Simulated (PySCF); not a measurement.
Trend along the halogens: MZn molecules

PBE0 with double-zeta basis sets in PySCF, for the lowest determinant that a PBE0 search found; no spin–orbit coupling. De refers to high-spin ground-configuration atoms. A positive dipole means M(−)Zn(+).

```tsv
M	basis	state (unpaired electrons)	Re (Å)	ωe (cm⁻¹)	De (eV)	μ (D)
F	x2c-SVPall	doublet (σ ↑)	1.783	627	2.78	3.07
Cl	x2c-SVPall	doublet (σ ↑)	2.167	378	2.11	2.84
Br	pcseg-1	doublet (σ ↑)	2.315	275	1.91	3.47
I	def2-SVP	doublet (σ ↑)	2.517	217	1.58	3.14
At	def2-SVP	doublet (σ ↑)	2.611	191	1.39	2.86
```

The shortest bond is that of ZnF (1.783 Å), the longest that of ZnAt (2.611 Å). ZnF is bound most strongly (2.78 eV) and ZnAt least (1.39 eV).

The rows differ in basis set, which adds steps of its own.

Down a group the atoms grow and get heavier, so bonds lengthen and wavenumbers fall; this series shows no clear exception.

These are scalar-relativistic numbers at best; spin–orbit coupling would shift them, the dissociation energy most. States were picked by a PBE0 search and need not be the measured ground states.
